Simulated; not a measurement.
Input (wB97X-V/def2-TZVPD):

Input:
```yaml
crystal:
  periodic: [false, false, false]
  atoms:
    - {symbol: N, position_ang: [-1.08372836, 0.34847019, 0.21841752]}
    - {symbol: C, position_ang: [0.04922519, -0.30284415, 0.14440779]}
    - {symbol: O, position_ang: [1.12873348, -0.05183555, -0.39476997]}
    - {symbol: H, position_ang: [-1.73912049, -0.20754205, 0.76279038]}
basis:
  gaussian:
    orbitals: def2-TZVPD
hamiltonian:
  xc: {name: wB97X-V}
total_charge: -1
magnetization: {spin_polarized: true, initial_magnetization: 1}
output: {forces: true}
```

Output:

```
Functional definition: wB97X-V
integrals: 0.04 GiB planned
588 factors; their error is unknown
integrals: 0.07 GiB planned
174 factors; integrals over basis functions are off by at most 3.7e-5 eV
mean field: 0.55 GiB planned
mean field evaluation 1: about -4588.3809 eV, gradient 1.9e1 eV
mean field evaluation 2: about -4588.3104 eV, gradient 2.1e1 eV
mean field evaluation 4: about -4589.9253 eV, gradient 1.7e0 eV
mean field evaluation 8: about -4589.9443 eV, gradient 9.7e-2 eV
mean field evaluation 16: about -4589.9514 eV, gradient 7.6e-4 eV
mean field -4589.95137216 eV, -168.6776017462 hartree, gradient 6.1e-5 eV, S^2 0.754160; 0 other end points of the search recorded, 0 dependent functions left out
the calculation of the forces begins
reference -4589.95137345 eV, -168.6776017935 hartree; 12, 11 occupied and 111, 112 virtual orbitals, 588 factors
Total energy: -4589.95137345 eV, -168.6776017935 hartree
Atom 0 at    -1.083728     0.348470     0.218418 Å, force     0.094471    -0.254317     0.101373 eV/Å
Atom 1 at     0.049225    -0.302844     0.144408 Å, force     0.107911     0.407544    -0.259543 eV/Å
Atom 2 at     1.128733    -0.051836    -0.394770 Å, force    -0.239285    -0.194280     0.194063 eV/Å
Atom 3 at    -1.739120    -0.207542     0.762790 Å, force     0.036903     0.041053    -0.035892 eV/Å
Dipole moment:    -0.151938    -0.149891     0.137488 e Å
```
